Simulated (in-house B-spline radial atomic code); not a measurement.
## Ionising Bh7+ with different functionals

Computed with an all-electron radial atomic-structure program (B-spline basis): four-component Dirac-Coulomb Hamiltonian, Fermi nucleus of rms radius 5.97332 fm, spin-restricted, spherical fractional occupations for the functionals. The ionisation energy is the difference of two self-consistent energies, [Rn] 5f14 → [Rn] 5f13, without Breit or QED terms; ε is the level of the shell that loses the electron (mean over j). The electron is taken from both j subshells in proportion to 2j + 1, so the result is a j average, not the step between ground levels.

Hybrids are left out here: with spherical fractional occupations of an open shell their exact exchange keeps a self-interaction that integer-occupation calculations don't have.

| method | rung | ΔSCF (eV) | -ε(5f) (eV) |
| --- | --- | --- | --- |
| LDA VWN5 | LDA | 133.52 | 122.08 |
| relativistic LDA | LDA | 133.81 | 122.36 |
| LDA PW92 | LDA | 133.51 | 122.07 |
| LDA exchange-only | LDA | 131.39 | 119.98 |
| PBE | GGA | 133.27 | 121.82 |
| PBEsol | GGA | 133.29 | 121.84 |
| BLYP | GGA | 132.92 | 121.48 |
| RPBE | GGA | 133.22 | 121.77 |
| PW91 | GGA | 133.35 | 121.90 |
| BP86 | GGA | 133.34 | 121.90 |
| AM05 | GGA | 133.33 | 121.88 |
| OLYP | GGA | 134.08 | 122.59 |

How do they compare with the NIST value?

NIST lists 134 eV ± 2.1 (tabulated theory, ground level to ground level). Errors run from -2.61 to +0.08 eV; all lie within about twice that uncertainty, so the table can't rank the methods.

Timing: 12 timed runs behind this took 2.3 to 2.7 s of wall time each (median 2.4 s), on one thread (processor not recorded).
